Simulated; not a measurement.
Consider the substitution at a C–Zn bond: `NC[CH2][ZnH]` + NH₃ → `NCCN` + `[ZnH2]`.

Calculated with an electronic-structure code (gas phase, PBE0-D4/def2-TZVP geometries, no zero-point term in ΔE). CBS: MP2 limit from def2 TZ/QZ plus the TZ coupled-cluster correction, frozen cores. This one scheme is used for every species. Functionals use def2-TZVPP. B3LYP here is the variant with VWN-RPA as its local correlation; programs differ in this. HSE06 is defined as in plane-wave codes. Scalar relativity is left out up to krypton. One conformer a species, not always the lowest. Close contacts that the SMILES don't draw, and that count in the energies: Zn···N 2.48 Å in `NC[CH2][ZnH]`.

```
           level  ΔE (kcal/mol)  difference from CCSD(T)/CBS
     LDA (SPW92)           15.3                         -1.4
          PBE-D4           15.4                         -1.3
        B3LYP-D4           14.1                         -2.6
      r2SCANh-D4           15.9                         -0.8
        HSE06-D4           15.0                         -1.7
         ωB97X-V           14.1                         -2.6
          r2SCAN           16.0                         -0.7
            PBE0           14.8                         -1.9
         r2SCANh           15.8                         -0.9
         r2SCAN0           15.5                         -1.2
       CAM-B3LYP           13.2                         -3.5
   CCSD/def2-SVP           14.9                         -1.8
CCSD(T)/def2-SVP           15.3                         -1.4
   HF/def2-QZVPP           10.0                         -6.7
    HF/CBS(def2)           10.0                         -6.7
  CCSD/CBS(def2)           15.8                         -0.9
     CCSD(T)/CBS           16.7                            0
```

Problem. What do rigid-rotor, harmonic-oscillator terms from PBE0-D4/def2-TZVP frequencies (298.15 K, 1 bar) make of the CCSD(T)/CBS value? (An estimate is asked.)

Solution. Computed: ΔZPE = -0.3 kcal/mol, ΔH = +15.9 kcal/mol, ΔS = -13 J/(mol·K), ΔG = +16.8 kcal/mol.

Largest T1 diagnostic among the species: 0.016.

At CCSD(T), def2-SVP lies −1.4 kcal/mol from the extrapolated value and def2-TZVPP −0.7 kcal/mol. From BLYP to BHLYP (50 % exact exchange), in def2-TZVPP and without D4, ΔE moves by −1.0 kcal/mol.

CCSD(T)/CBS has its own doubt, a few kJ/mol, so smaller differences from it don't rank the levels.

Wall-clock times of runs on species here (3 to 12 atoms): PBE0-D4/def2-TZVPP single point (4 runs), 0.46 to 4.4 s each on 2 to 4 threads; CCSD(T)/def2-SVP single point (2 runs), 0.51 to 3.3 s each on 2 to 4 threads; r2SCANh-D4/def2-TZVPP single point (4 runs), 1.2 to 6 s each on 2 to 4 threads; PBE0-D4/def2-TZVP relaxation (4 runs), 2.4 to 35 s each on 2 to 4 threads; MP2/def2-QZVPP single point, 17 s on 4 threads; PBE0-D4/def2-TZVP vibrational analysis (4 runs), 7.5 s to 2.6 min each on 2 to 4 threads. They ran on various AMD EPYC and Arm Neoverse processors (where recorded). Some hosts were shared with other jobs. The program was a development build.
